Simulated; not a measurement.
One elementary step

Start structure (CH$_{11}$NOSi$_{2}$, singlet), relaxed at PBE0-D4/def2-TZVP:

Si1  (-0.140, 0.061, -0.471)
H2  (0.886, -0.647, -1.284)
O3  (-0.628, 1.301, -1.484)
Si4  (-0.092, 2.624, -2.253)
H5  (0.387, 0.790, 0.714)
H6  (-1.424, -0.654, -0.272)
H7  (1.493, -1.644, 1.132)
N8  (0.493, -1.718, 0.982)
C9  (-0.230, -1.692, 2.245)
H10  (0.953, 2.280, -3.258)
H11  (0.500, 3.603, -1.296)
H12  (-1.229, 3.275, -2.954)
H13  (0.331, -2.587, 0.487)
H14  (-0.045, -0.736, 2.739)
H15  (0.045, -2.499, 2.932)
H16  (-1.300, -1.755, 2.042)
(Å)

The step: Si₂H₆O ([SiH3][O][SiH3]) + CH₅N ([CH3][NH2]) → CH₉NOSi₂ ([CH3][NH][SiH2][O][SiH3]) + H₂; bonds formed: Si1–N8, H2–H7; bonds broken: Si1–H2, H7–N8. Basis: def2-TZVPP and def2-QZVPP; cores frozen in the correlated methods. Extrapolation: Hartree–Fock as exp(−7.88 √X), correlation as X^−2.97. Energies below are by CCSD(T) at an estimated basis limit (MP2 extrapolated from triple and quadruple zeta, plus CCSD(T) − MP2 in triple zeta).

Problem. What are the electronic barrier and the energy of the step, from the start structure to the end structure? (An estimate is asked for; the value comes from the calculation.)

Solution. By the calculation: Barrier 174.8 kJ/mol; step energy -27.3 kJ/mol (downhill); reverse barrier, their difference, 202.1 kJ/mol. Barrier and step energy count from the start structure, the reverse barrier from the end structure.

The saddle point: One imaginary mode of 1215i cm⁻¹.
| pair | start (Å) | saddle (Å) | end (Å) |
| --- | --- | --- | --- |
| Si1–N8 | 2.38 | 1.86 | 1.70 |
| H2–H7 | 2.68 | 1.19 | 0.75 |
| Si1–H2 | 1.49 | 2.00 | 4.73 |
| H7–N8 | 1.01 | 1.18 | 4.52 |

Zero-point energy (harmonic, PBE0-D4): ZPE is 321.1 kJ/mol at the start and 306.9 kJ/mol at the saddle, so the barrier goes from 174.8 to 160.6 kJ/mol.

No T1 diagnostic of these runs exceeds 0.012.

Labels in which every atom is bracketed show which atoms are joined, not bond orders.

For scale, one of the runs: CCSD(T)/def2-TZVPP, 331 basis functions, launched by `dft run in.yaml --threads 8 --pin off --events-out ev --progress --plain --max-ram 19148MiB`. The run took 6.3 min on 8 CPU threads of an Intel Xeon (shared host), with 14 GiB of host memory at its peak.
